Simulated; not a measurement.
Al(OMe2)H3 (C2H9AlO), 13 atoms. Hardware: 4 threads of Arm Neoverse N1 on a shared host.

(1) How many basis functions does each of these runs have, and roughly what does it cost? PBE0-D4/def2-SVP, charge 1 doublet at the geometry of the charge 0 singlet, energy with a search over starts; r2SCAN-D4/def2-TZVP, charge 1 doublet at the geometry of the charge 0 singlet, energy, from earlier orbitals; r2SCAN-D4/def2-TZVP, charge 0 triplet at the geometry of the charge 0 singlet, energy, from earlier orbitals; r2SCAN-D4/def2-TZVP, charge 0 singlet, energy and forces, from earlier orbitals; PBE0-D4/def2-TZVP, charge 1 doublet at the geometry of the charge 0 singlet, energy, from earlier orbitals; HF/6-31G, charge 0 singlet, energy; HF/STO-3G, charge 0 singlet, energy; PBE0-D4/def2-SVP, charge 0 singlet, relaxation, 11 steps; ωB97X-V/def2-TZVP, charge 0 singlet, energy, from earlier orbitals; PBE0-D4/def2-TZVP, charge 0 triplet at the geometry of the charge 0 singlet, energy; PBE-D4/def2-TZVP, charge 0 triplet at the geometry of the charge 0 singlet, energy, from earlier orbitals; PBE0-D4/def2-SVP, charge 0 singlet, energy, from earlier orbitals.

Answers

(1) Other jobs shared the machine, so times can vary by a factor of up to 3. A dash marks memory too small to be measured apart from the calling script's.

```json
{"run": "HF/STO-3G, charge 0 singlet, energy", "functions": "33", "fitting or Cholesky vectors": "436", "wall time": "0.2 s", "peak host memory (GiB)": "–"}
{"run": "HF/6-31G, charge 0 singlet, energy", "functions": "58", "fitting or Cholesky vectors": "755", "wall time": "0.35 s", "peak host memory (GiB)": "–"}
{"run": "PBE0-D4/def2-SVP, charge 0 singlet, energy, from earlier orbitals", "functions": "105", "fitting or Cholesky vectors": "1207", "wall time": "1.7 s", "peak host memory (GiB)": "–"}
{"run": "r2SCAN-D4/def2-TZVP, charge 0 singlet, energy and forces, from earlier orbitals", "functions": "184", "fitting or Cholesky vectors": "1166", "wall time": "6 s", "peak host memory (GiB)": "–"}
{"run": "PBE-D4/def2-TZVP, charge 0 triplet at the geometry of the charge 0 singlet, energy, from earlier orbitals", "functions": "184", "fitting or Cholesky vectors": "1166", "wall time": "6 s", "peak host memory (GiB)": "–"}
{"run": "PBE0-D4/def2-SVP, charge 1 doublet at the geometry of the charge 0 singlet, energy with a search over starts", "functions": "105", "fitting or Cholesky vectors": "1207", "wall time": "6.5 s", "peak host memory (GiB)": "–"}
{"run": "PBE0-D4/def2-TZVP, charge 1 doublet at the geometry of the charge 0 singlet, energy, from earlier orbitals", "functions": "184", "fitting or Cholesky vectors": "1186", "wall time": "7.5 s", "peak host memory (GiB)": "–"}
{"run": "ωB97X-V/def2-TZVP, charge 0 singlet, energy, from earlier orbitals", "functions": "184", "fitting or Cholesky vectors": "1166", "wall time": "9.5 s", "peak host memory (GiB)": "–"}
{"run": "r2SCAN-D4/def2-TZVP, charge 1 doublet at the geometry of the charge 0 singlet, energy, from earlier orbitals", "functions": "184", "fitting or Cholesky vectors": "1166", "wall time": "11 s", "peak host memory (GiB)": "–"}
{"run": "r2SCAN-D4/def2-TZVP, charge 0 triplet at the geometry of the charge 0 singlet, energy, from earlier orbitals", "functions": "184", "fitting or Cholesky vectors": "1166", "wall time": "11 s", "peak host memory (GiB)": "–"}
{"run": "PBE0-D4/def2-TZVP, charge 0 triplet at the geometry of the charge 0 singlet, energy", "functions": "184", "fitting or Cholesky vectors": "1186", "wall time": "15 s", "peak host memory (GiB)": "0.7"}
{"run": "PBE0-D4/def2-SVP, charge 0 singlet, relaxation, 11 steps", "functions": "105", "fitting or Cholesky vectors": "1137", "wall time": "28 s", "peak host memory (GiB)": "–"}
```
